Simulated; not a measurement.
Isolated molecules relaxed with PBE0-D4/def2-TZVP; ΔE leaves out vibrations. CBS: MP2 limit from def2 TZ/QZ plus the TZ coupled-cluster correction, frozen cores. Functionals use def2-TZVPP. B3LYP here is the variant with VWN-RPA as its local correlation; programs differ in this. Each species was taken in one conformer, which may not be the lowest.

Consider the redistribution: `C[SiH2][SiH2][AlH2]` + `F[SiH2]OP` → `C[SiH2][SiH2][SiH2]F` + `[AlH2][O]P`.

| level | ΔE (kJ/mol) | difference from CCSD(T)/CBS |
| --- | --- | --- |
| PBE-D4 | -25.9 | -4.7 |
| r2SCAN-D4 | -25.1 | -3.9 |
| PBE0-D4 | -22.9 | -1.7 |
| B3LYP-D4 | -28.4 | -7.2 |
| ωB97X-V | -24.8 | -3.6 |
| ωB97M-V | -24.5 | -3.3 |
| B2PLYP | -25.1 | -3.9 |
| PBE | -24.9 | -3.7 |
| r2SCAN | -24.8 | -3.6 |
| PBE0 | -21.9 | -0.7 |
| B3LYP | -26.8 | -5.6 |
| HF/def2-TZVPP | -19.0 | 2.2 |
| MP2/def2-TZVPP | -22.0 | -0.8 |
| SCS-MP2/def2-TZVPP | -21.8 | -0.6 |
| CCSD/def2-TZVPP | -19.8 | 1.4 |
| CCSD(T)/def2-TZVPP | -19.7 | 1.5 |
| HF/def2-QZVPP | -19.0 | 2.2 |
| MP2/def2-QZVPP | -22.9 | -1.7 |
| SCS-MP2/def2-QZVPP | -22.6 | -1.4 |
| HF/CBS(def2) | -19.0 | 2.2 |
| MP2/CBS(def2) | -23.5 | -2.3 |
| CCSD/CBS(def2) | -21.3 | -0.1 |
| CCSD(T)/CBS | -21.2 | 0 |

Largest T1 diagnostic among the species: 0.014.

CCSD(T)/CBS has its own doubt, a few kJ/mol and more with outer-core shells, so smaller differences from it don't rank the levels.

Wall-clock times of runs on species here (7 to 14 atoms): PBE0-D4/def2-TZVPP single point (4 runs), 2.1 to 4 s each on 2 to 4 threads, plus one NVIDIA H100 GPU for one of the runs; PBE0-D4/def2-TZVP vibrational analysis (2 runs), 70 s to 1.8 min each on 2 threads. They ran on various AMD EPYC, Arm Neoverse and Intel Xeon processors. The hosts and some GPUs were shared, and the program was a development build.
